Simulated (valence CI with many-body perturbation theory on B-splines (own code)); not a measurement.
# E1 line list for Rf XCII

Method: relativistic CI+MBPT: three valence electrons over a frozen Dirac-Fock core [Ne], a basis of 11 s, 11 p, 10 d, 8 f, 5 g, 2 h functions for each j, with the one-electron correlation potential Σ1, the two-electron term Σ2, the three-electron term Σ3, Breit, model QED; selected CI, second order for the rest, scaled by the run's own slope (own B-spline code, finite nucleus).

The last digits are not significant, and no measured levels were compared; by estimate large intervals hold to a few tenths of a per cent, small ones and those within an open d or f shell to about a per cent.

Lines 51 to 100 of 569 in falling wavelength, among levels below 8726.8 eV, chosen from the strongest by gf and those to the six lowest levels. Wavelengths and rates use the calculated energies. Electric multipoles are in the length gauge, E1 and E2 with the static RPA response of the core. Weak lines are less certain than strong ones. Lines between different terms over intervals too small for the method are left out, as are lines whose strength nearly cancels. The highest levels of a list are the least certain.

Levels are named by their leading jj configuration (3d3/2^4 stands for four electrons in 3d with j = 3/2), which in mixed levels can hold well under half, so a name can repeat and another be missing. Letters in brackets count levels of one name in rising energy.

```csv
λ vac (nm),Upper,Lower,A (s⁻¹),S (a.u.) with core polarisation,S without
1.754,(3s 3d3/2 3d5/2) J=5/2 [b],(3s 3p3/2 3d3/2) J=5/2 [c],5.88e+11,9.41e-03,9.49e-03
1.754,(3p1/2 3d3/2 3d5/2) J=5/2 [b],(3p1/2 3p3/2 3d3/2) J=3/2 [b],6.64e+11,1.06e-02,1.07e-02
1.753,(3p1/2 3d3/2 3d5/2) J=7/2 [a],(3p1/2 3p3/2 3d3/2) J=7/2,3.35e+11,7.12e-03,7.18e-03
1.753,(3s 3d5/2^2) J=3/2,(3s 3p3/2 3d5/2) J=3/2 [b],9.14e+11,9.71e-03,9.80e-03
1.751,(3d3/2 3d5/2^2) J=5/2 [a],(3p3/2 3d3/2 3d5/2) J=3/2 [b],1.79e+12,2.85e-02,2.88e-02
1.748,(3p1/2 3d5/2^2) J=7/2,(3p1/2 3p3/2 3d5/2) J=5/2 [b],1.88e+12,3.97e-02,4.00e-02
1.748,(3p3/2 3d5/2^2) J=7/2 [b],(3p3/2^2 3d5/2) J=5/2 [b],3.59e+12,7.57e-02,7.64e-02
1.743,(3d3/2 3d5/2^2) J=5/2 [b],(3p3/2 3d3/2 3d5/2) J=3/2 [c],1.02e+12,1.61e-02,1.62e-02
1.742,(3p1/2 3d5/2^2) J=5/2,(3p1/2 3p3/2 3d5/2) J=3/2 [b],5.23e+11,8.18e-03,8.24e-03
1.741,(3p3/2 3d3/2 3d5/2) J=7/2 [b],(3p3/2^2 3d3/2) J=7/2,9.46e+11,1.97e-02,1.99e-02
1.736,(3s 3p1/2 3d5/2) J=3/2,(3s 3p1/2 3p3/2) J=1/2,1.35e+12,1.40e-02,1.41e-02
1.736,(3d3/2^2 3d5/2) J=5/2 [a],(3p3/2 3d3/2^2) J=5/2,5.92e+11,9.17e-03,9.25e-03
1.734,(3d3/2 3d5/2^2) J=5/2 [a],(3p3/2 3d3/2 3d5/2) J=5/2 [c],4.72e+11,7.29e-03,7.36e-03
1.732,(3s 3p1/2 3d5/2) J=5/2 [a],(3s 3p1/2 3p3/2) J=5/2,5.27e+10,8.11e-04,8.18e-04
1.731,(3p3/2 3d3/2 3d5/2) J=5/2 [a],(3p3/2^2 3d3/2) J=3/2 [a],4.52e+11,6.95e-03,7.01e-03
1.730,(3p3/2 3d3/2 3d5/2) J=3/2 [a],(3p3/2^2 3d3/2) J=3/2 [a],6.31e+11,6.44e-03,6.50e-03
1.728,(3p3/2 3d3/2 3d5/2) J=5/2 [b],(3p3/2^2 3d3/2) J=3/2 [a],6.37e+11,9.73e-03,9.81e-03
1.726,(3s 3d3/2 3d5/2) J=1/2,(3s 3p3/2 3d3/2) J=1/2 [b],1.55e+12,7.88e-03,7.95e-03
1.725,(3p1/2 3p3/2 3d5/2) J=3/2 [a],(3p1/2 3p3/2^2) J=3/2,7.51e+11,7.61e-03,7.67e-03
1.723,(3d3/2 3d5/2^2) J=7/2 [a],(3p3/2 3d3/2 3d5/2) J=5/2 [a],5.27e+11,1.06e-02,1.07e-02
1.721,(3p3/2 3d3/2 3d5/2) J=3/2 [c],(3p3/2^2 3d3/2) J=3/2 [b],1.29e+12,1.30e-02,1.31e-02
1.720,(3p3/2 3d5/2^2) J=5/2 [b],(3p3/2^2 3d5/2) J=3/2,1.13e+12,1.70e-02,1.72e-02
1.716,(3s 3d5/2^2) J=9/2,(3s 3p3/2 3d5/2) J=7/2 [a],2.02e+12,5.04e-02,5.09e-02
1.714,(3p3/2 3d5/2^2) J=5/2 [a],(3p3/2^2 3d5/2) J=7/2,7.45e+11,1.11e-02,1.12e-02
1.714,(3d3/2 3d5/2^2) J=7/2 [b],(3p3/2 3d3/2 3d5/2) J=9/2 [b],4.11e+11,8.17e-03,8.24e-03
1.714,(3s 3d3/2 3d5/2) J=5/2 [b],(3s 3p3/2 3d3/2) J=3/2 [b],9.48e+11,1.41e-02,1.43e-02
1.711,(3d3/2^2 3d5/2) J=5/2 [a],(3p3/2 3d3/2^2) J=3/2 [a],1.01e+12,1.50e-02,1.52e-02
1.709,(3d3/2^2 3d5/2) J=9/2,(3p3/2 3d3/2^2) J=7/2,1.75e+12,4.32e-02,4.35e-02
1.709,(3p1/2 3d3/2 3d5/2) J=5/2 [a],(3p1/2 3p3/2 3d3/2) J=3/2 [a],9.03e+11,1.34e-02,1.35e-02
1.709,(3p3/2 3d5/2^2) J=7/2 [a],(3p3/2^2 3d5/2) J=9/2,4.31e+11,8.49e-03,8.56e-03
1.709,(3s 3d5/2^2) J=3/2,(3s 3p3/2 3d5/2) J=1/2,9.20e+11,9.06e-03,9.14e-03
1.708,(3p3/2 3d5/2^2) J=7/2 [a],(3p3/2^2 3d5/2) J=7/2,5.36e+11,1.05e-02,1.06e-02
1.707,(3p1/2 3p3/2 3d5/2) J=1/2,(3p1/2 3p3/2^2) J=1/2,1.46e+12,7.19e-03,7.25e-03
1.707,(3s 3p3/2 3d5/2) J=1/2,(3s 3p3/2^2) J=1/2,1.96e+12,9.64e-03,9.72e-03
1.705,(3s 3d5/2^2) J=7/2,(3s 3p3/2 3d5/2) J=7/2 [b],9.64e+11,1.89e-02,1.90e-02
1.704,(3p3/2 3d3/2 3d5/2) J=5/2 [d],(3p3/2^2 3d3/2) J=3/2 [b],1.85e+12,2.71e-02,2.73e-02
1.702,(3d3/2 3d5/2^2) J=7/2 [b],(3p3/2 3d3/2 3d5/2) J=5/2 [c],4.80e+11,9.34e-03,9.42e-03
1.701,(3p1/2 3d3/2 3d5/2) J=9/2,(3p1/2 3p3/2 3d3/2) J=7/2,1.54e+12,3.75e-02,3.78e-02
1.701,(3d3/2^2 3d5/2) J=7/2,(3p3/2 3d3/2^2) J=5/2,1.37e+12,2.67e-02,2.69e-02
1.700,(3d3/2^2 3d5/2) J=7/2,(3p3/2 3d3/2^2) J=7/2,4.25e+11,8.25e-03,8.32e-03
1.698,(3p3/2 3d5/2^2) J=9/2,(3p3/2^2 3d5/2) J=9/2,1.88e+12,4.55e-02,4.59e-02
1.697,(3p1/2 3d5/2^2) J=9/2,(3p1/2 3p3/2 3d5/2) J=7/2 [b],1.05e+12,2.53e-02,2.56e-02
1.697,(3p3/2 3d5/2^2) J=9/2,(3p3/2^2 3d5/2) J=7/2,1.14e+12,2.75e-02,2.77e-02
1.696,(3s 3p3/2 3d5/2) J=5/2 [a],(3s 3p3/2^2) J=5/2,1.37e+12,1.98e-02,2.00e-02
1.695,(3p3/2 3d3/2 3d5/2) J=7/2 [c],(3p3/2^2 3d3/2) J=5/2,2.65e+12,5.09e-02,5.14e-02
1.695,(3d3/2^2 3d5/2) J=1/2,(3p3/2 3d3/2^2) J=1/2,1.45e+12,6.95e-03,7.01e-03
1.694,(3d3/2^2 3d5/2) J=5/2 [b],(3p3/2 3d3/2^2) J=3/2 [b],1.74e+12,2.51e-02,2.53e-02
1.694,(3p3/2^2 3d5/2) J=3/2,(3p3/2^3) J=3/2,2.49e+12,2.39e-02,2.42e-02
1.692,(3d3/2 3d5/2^2) J=5/2 [b],(3p3/2 3d3/2 3d5/2) J=5/2 [c],6.34e+11,9.09e-03,9.17e-03
1.691,(3p3/2 3d3/2 3d5/2) J=5/2 [c],(3p3/2^2 3d3/2) J=5/2,1.33e+12,1.91e-02,1.93e-02
```

Time and hardware: the run behind this took 77 s (wall time) on one thread of Arm Neoverse V1. The host was shared, so the time is rough.
